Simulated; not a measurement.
Program: an electronic-structure code. Geometries: PBE0-D4/def2-TZVP. ΔE: electronic, gas phase. CCSD(T)/CBS adds triple-zeta CCSD(T) − MP2 to the extrapolated MP2 energy (def2 sets, frozen cores). This one scheme is used for every species. Functionals use def2-TZVPP. B3LYP here is the variant with VWN-RPA as its local correlation; programs differ in this. HSE06 is defined as in plane-wave codes. Elements past krypton have def2 core potentials. For Sb outer-core shells are correlated without core-valence functions, which leaves a few kJ/mol of doubt a bond. Each species was taken in one conformer, which may not be the lowest.

Reaction (formal exchange of groups at the Al–C bond): `[F][AlH][CH2]S` + `[SbH3]` → `[F][AlH][SbH2]` + CH₃SH

```json
{"level": "LDA (SPW92)", "ΔE (kJ/mol)": "-65.2", "difference from CCSD(T)/CBS": "3.5"}
{"level": "PBE-D4", "ΔE (kJ/mol)": "-68.6", "difference from CCSD(T)/CBS": "0.1"}
{"level": "revPBE-D4", "ΔE (kJ/mol)": "-65.6", "difference from CCSD(T)/CBS": "3.1"}
{"level": "BLYP-D4", "ΔE (kJ/mol)": "-61.2", "difference from CCSD(T)/CBS": "7.5"}
{"level": "r2SCAN-D4", "ΔE (kJ/mol)": "-65.3", "difference from CCSD(T)/CBS": "3.4"}
{"level": "B97M-V", "ΔE (kJ/mol)": "-54.0", "difference from CCSD(T)/CBS": "14.7"}
{"level": "PBE0-D4", "ΔE (kJ/mol)": "-69.7", "difference from CCSD(T)/CBS": "-1.0"}
{"level": "B3LYP-D4", "ΔE (kJ/mol)": "-63.2", "difference from CCSD(T)/CBS": "5.5"}
{"level": "r2SCANh-D4", "ΔE (kJ/mol)": "-66.2", "difference from CCSD(T)/CBS": "2.5"}
{"level": "r2SCAN0-D4", "ΔE (kJ/mol)": "-67.5", "difference from CCSD(T)/CBS": "1.2"}
{"level": "HSE06-D4", "ΔE (kJ/mol)": "-70.1", "difference from CCSD(T)/CBS": "-1.4"}
{"level": "CAM-B3LYP-D4", "ΔE (kJ/mol)": "-59.7", "difference from CCSD(T)/CBS": "9.0"}
{"level": "ωB97X-V", "ΔE (kJ/mol)": "-62.0", "difference from CCSD(T)/CBS": "6.7"}
{"level": "ωB97M-V", "ΔE (kJ/mol)": "-60.3", "difference from CCSD(T)/CBS": "8.4"}
{"level": "B2PLYP", "ΔE (kJ/mol)": "-65.4", "difference from CCSD(T)/CBS": "3.3"}
{"level": "PBE-QIDH", "ΔE (kJ/mol)": "-69.7", "difference from CCSD(T)/CBS": "-1.0"}
{"level": "PBE", "ΔE (kJ/mol)": "-69.9", "difference from CCSD(T)/CBS": "-1.2"}
{"level": "BLYP", "ΔE (kJ/mol)": "-64.5", "difference from CCSD(T)/CBS": "4.2"}
{"level": "r2SCAN", "ΔE (kJ/mol)": "-65.7", "difference from CCSD(T)/CBS": "3.0"}
{"level": "B3LYP", "ΔE (kJ/mol)": "-65.3", "difference from CCSD(T)/CBS": "3.4"}
{"level": "r2SCANh", "ΔE (kJ/mol)": "-66.6", "difference from CCSD(T)/CBS": "2.1"}
{"level": "BHLYP", "ΔE (kJ/mol)": "-65.5", "difference from CCSD(T)/CBS": "3.2"}
{"level": "CAM-B3LYP", "ΔE (kJ/mol)": "-60.7", "difference from CCSD(T)/CBS": "8.0"}
{"level": "LC-ωPBE", "ΔE (kJ/mol)": "-63.3", "difference from CCSD(T)/CBS": "5.4"}
{"level": "RPA@PBE/def2-TZVPP", "ΔE (kJ/mol)": "-59.5", "difference from CCSD(T)/CBS": "9.2"}
{"level": "HF/def2-SVP", "ΔE (kJ/mol)": "-66.9", "difference from CCSD(T)/CBS": "1.8"}
{"level": "MP2/def2-SVP", "ΔE (kJ/mol)": "-63.2", "difference from CCSD(T)/CBS": "5.5"}
{"level": "CCSD/def2-SVP", "ΔE (kJ/mol)": "-62.5", "difference from CCSD(T)/CBS": "6.2"}
{"level": "CCSD(T)/def2-SVP", "ΔE (kJ/mol)": "-62.5", "difference from CCSD(T)/CBS": "6.2"}
{"level": "HF/def2-TZVPP", "ΔE (kJ/mol)": "-66.9", "difference from CCSD(T)/CBS": "1.8"}
{"level": "MP2/def2-TZVPP", "ΔE (kJ/mol)": "-67.1", "difference from CCSD(T)/CBS": "1.6"}
{"level": "SCS-MP2/def2-TZVPP", "ΔE (kJ/mol)": "-64.3", "difference from CCSD(T)/CBS": "4.4"}
{"level": "CCSD/def2-TZVPP", "ΔE (kJ/mol)": "-63.0", "difference from CCSD(T)/CBS": "5.7"}
{"level": "CCSD(T)/def2-TZVPP", "ΔE (kJ/mol)": "-63.0", "difference from CCSD(T)/CBS": "5.7"}
{"level": "HF/def2-QZVPP", "ΔE (kJ/mol)": "-66.5", "difference from CCSD(T)/CBS": "2.2"}
{"level": "MP2/def2-QZVPP", "ΔE (kJ/mol)": "-70.3", "difference from CCSD(T)/CBS": "-1.6"}
{"level": "SCS-MP2/def2-QZVPP", "ΔE (kJ/mol)": "-67.2", "difference from CCSD(T)/CBS": "1.5"}
{"level": "HF/CBS(def2)", "ΔE (kJ/mol)": "-66.5", "difference from CCSD(T)/CBS": "2.2"}
{"level": "MP2/CBS(def2)", "ΔE (kJ/mol)": "-72.8", "difference from CCSD(T)/CBS": "-4.1"}
{"level": "CCSD/CBS(def2)", "ΔE (kJ/mol)": "-68.7", "difference from CCSD(T)/CBS": "0.0"}
{"level": "CCSD(T)/CBS", "ΔE (kJ/mol)": "-68.7", "difference from CCSD(T)/CBS": "0"}
```

Largest T1 diagnostic among the species: 0.014.

At CCSD(T), def2-SVP lies +6.2 kJ/mol from the extrapolated value and def2-TZVPP +5.7 kJ/mol. Leaving LDA and LC-ωPBE aside and taking each functional with its dispersion term where it has one, the values spread over 16.1 kJ/mol, from HSE06-D4 to B97M-V. LDA lies +4.7 kJ/mol from PBE without D4.

CCSD(T)/CBS has its own doubt, a few kJ/mol and more with outer-core shells, so smaller differences from it don't rank the levels.

Wall times of runs on species here (4 to 8 atoms): BLYP-D4/def2-TZVPP single point (4 runs), 0.3 to 2.6 s each; PBE0-D4/def2-TZVPP single point (4 runs), 0.35 to 3.8 s each; LC-wPBE/def2-TZVPP single point (3 runs), 0.4 to 3.3 s each; r2SCANh-D4/def2-TZVPP single point (4 runs), 0.65 to 19 s each; CCSD(T)/def2-QZVPP single point (2 runs), 8.5 to 14 s each; PBE0-D4/def2-TZVP vibrational analysis (4 runs), 3.5 s to 2 min each. They ran on 2 to 4 threads of various Arm Neoverse and Intel Xeon processors (where recorded). Some hosts were shared, and the program was a development build.
